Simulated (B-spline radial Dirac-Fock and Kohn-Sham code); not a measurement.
## Scattering functions of Gd²⁺

System: gadolinium as Gd²⁺, configuration [Xe] 4f7 5d1, inside a Watson sphere of charge -2 and radius 1.6 Å (a model of the Madelung potential; inside it an electron's potential energy is raised by 18.0 eV).

Level of theory: configuration-average Dirac-Fock orbitals; a radial atomic solver. f₀ is the Fourier transform of the spherical electron density, S the Waller-Hartree incoherent function, and s = sin θ/λ.

```tsv
s (Å⁻¹)	f₀	S
0	62.000	0.000
0.03	61.632	0.486
0.04	61.367	0.806
0.05	61.047	1.167
0.07	60.277	1.960
0.09	59.365	2.820
0.11	58.332	3.737
0.15	55.973	5.695
0.19	53.351	7.700
0.24	49.945	10.136
0.32	44.734	13.762
0.41	39.672	17.377
0.52	34.623	21.046
0.68	28.815	25.383
0.87	23.607	29.793
1.13	18.951	34.967
1.46	15.567	40.139
1.88	12.458	44.593
2.42	9.031	48.370
3.13	6.250	51.796
4.03	4.798	54.727
5.21	3.714	57.184
6.72	2.541	58.976
```

f₀ starts at the number of electrons, 62, and has fallen to half at s ≈ 0.62 Å⁻¹. The sum of ⟨r²⟩ over the electrons is 58.31 bohr².

Values without a named source are computed, but for edge energies of neutral atoms, which are taken from tables.
